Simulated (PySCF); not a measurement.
## A series of derivatives of C1[CH2][GeH2][CH2]1

Parent skeleton `[CH2:1]1[CH2:2][GeH2:3][CH2:4]1`; one hydrogen on atom 3 is replaced by X. Hydrogens on one atom are averaged.

- PBE0-D3(BJ)/def2-SVP geometry
- shieldings: GIAO PBE0/pcSseg-1
- program: PySCF
- isolated molecule, averaged over atoms made equivalent by symmetry, fast rotation or ring inversion, one conformer, non-relativistic

Referencing at the same level of theory: 13C (184.41 ppm), 1H (31.27 ppm) against TMS; 73Ge (1330.28 ppm) against GeMe4.

Parent (X = H): C1 27.0, C2/C4 17.7, Ge3 -104.6, H(C1) 2.26, H(C2)/H(C4) 1.56, H(Ge3) 4.85 ppm. Effects are Δδ = δ(X) − δ(H), positive for deshielding.

Question: Give Δδ (ppm) for X = BF2, COOH, vinyl.

Answer: 
```tsv
X	SMILES	C1	C2/C4	Ge3	H(C1)	H(C2)/H(C4)	H(Ge3)
BF2	F[B](F)[GeH]1[CH2]C[CH2]1	+0.7	-2.4	-39.8	+0.13	-0.04	-0.19
COOH	O=[C](O)[GeH]1[CH2]C[CH2]1	-0.6	+3.0	+30.2	+0.29	+0.12	+0.66
vinyl	C=[CH][GeH]1[CH2]C[CH2]1	-2.4	+3.4	+85.2	-0.14	+0.03	+0.10
```

Question: Which position responds most, and to which substituents?

Answer: Ge3: from -39.8 ppm with BF2 to +85.2 ppm with vinyl.

Time and hardware: 4 timed runs behind this (PBE0/pcSseg-1 NMR shielding; inputs of 12 to 16 atoms) took 14 to 58 s of wall time each, on one thread of various Arm Neoverse processors. The hosts were shared with other jobs, which can slow a run.
